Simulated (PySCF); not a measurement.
# What settings do to a single point of [Dy(H2O)5]3+

The sound run of [Dy(H2O)5]3+ (singlet in the valence; each metal's 4f electrons, 9 of them, lie in its core potential, out of spins and levels) uses PySCF 2.14.0, RKS PBE, Dy lcecp-1-SVP with ECP55, O def2-SVP, H def2-SVP; non-relativistic Hamiltonian with scalar-relativistic core potentials where named; density fitting; no spin-orbit coupling, grid (50, 194), threshold 1e-8 Eh and 55 cycles, at the relaxed geometry:

```xyz
16

Dy   -0.0432    0.0000    0.0000
O    -0.4269    0.0454    2.3020
H    -0.5609    0.8358    2.8825
H    -0.5166   -0.7173    2.9266
O    -0.4269   -0.0453   -2.3020
H    -0.5610   -0.8358   -2.8825
H    -0.5165    0.7173   -2.9266
O     2.2543   -0.0001    0.0000
H     2.8667   -0.0128   -0.7803
H     2.8667    0.0126    0.7803
O    -0.8253    2.1938   -0.0379
H    -0.2989    3.0335   -0.0297
H    -1.7642    2.5094   -0.0693
O    -0.8255   -2.1937    0.0379
H    -1.7644   -2.5093    0.0693
H    -0.2991   -3.0335    0.0297
```

There Dy1 has a Mulliken charge of 1.34 e and the dipole about the centre of mass is 0.04 D. Each run below changes one thing and starts from free metal ions and neutral atoms unless it says otherwise; with 55 cycles, smearing, a level shift and second-order steps follow where DIIS fails, and their cycles count. Energy shifts count from the sound run. On f atoms grids over 110 angular points are at least (60, 302).

```tsv
change	outcome	cycles	energy shift (eV)	largest force component (eV/Å)	charge on Dy1 (e)	dipole about the centre of mass (D)
O11 put 0.5 Å from Dy1, limit 69 cycles	converged	16	716.57	3470.87	1.83	0.41
all coordinates × 0.94	converged	10	1.48	3.20	1.21	0.05
threshold 0.0001	converged	7	0.0000	0.01	1.34	0.04
grid (30, 86)	converged	10	0.0706	0.14	1.34	0.04
charge changed by +1, spin kept, limit 82 cycles	refused	–	–	–	–	–
```

Problem. How does the run with this change end: start from a density of up to 30 smeared cycles (not counted)?

Solution. outcome converged, cycles 7, energy shift (eV) 0.0000, largest force component (eV/Å) 0.01, charge on Dy1 (e) 1.34, dipole about the centre of mass (D) 0.04.

Unsound on purpose, so not properties of the compound: O11 put 0.5 Å from Dy1, limit 69 cycles.

Forces carry noise of the integration grid, about 0.01 to 0.03 eV/Å.

An lcecp potential fixes the number of 4f electrons, so in runs with it no electron can move into or out of that shell.

Cost: 7 of the runs behind this (PySCF; inputs of 16 atoms) took 4.5 s to 3.7 min of wall time each (median 6.6 s), on 4 threads of Arm Neoverse V2. The hosts were shared with other jobs.
